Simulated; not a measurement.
Reactions of C4H5F (`CC#CCF`).

Program: an electronic-structure code. Geometries: PBE0-D4/def2-TZVP. ΔE: electronic, gas phase. CCSD(T)/CBS adds triple-zeta CCSD(T) − MP2 to the extrapolated MP2 energy (def2 sets, frozen cores). This one scheme is used for every species. DFT in def2-TZVPP. B3LYP here is the variant with VWN-RPA as its local correlation; programs differ in this. For Br, Se outer-core shells are correlated without core-valence functions, which leaves a few kJ/mol of doubt a bond. Scalar relativity is left out up to krypton. One conformer a species, not always the lowest.

```csv
reaction,B3LYP-D4 (kJ/mol),MP2/CBS(def2) (kJ/mol),ωB97X-V (kJ/mol),CCSD(T)/CBS(def2) (kJ/mol)
`CC#CCF` + `CCC` → `CC#CCCCC` + H–F,-44,-75,-47,-63
`CC#CCF` + `C=N` → `C=NC#CC` + `CF`,11,21,23,24
`CC#CCF` + H₂ → `C#CC` + `CF`,-41,-41,-43,-46
`CC#CCF` + HBr → `FCBr` + `C#CC`,29,28,29,27
`CC#CCF` + `B[SeH]` → `B[Se]CF` + `C#CC`,19,14,20,15
```

Largest T1 diagnostic: 0.013, for `C=NC#CC`.

Wall-clock times of runs on species here: PBE0-D4/def2-TZVP vibrational analysis (12 runs), 0.15 s to 6.1 min each. They ran on 2 to 4 threads of various AMD EPYC, Arm Neoverse and Intel Xeon processors (where recorded). Some shared hosts; development build.
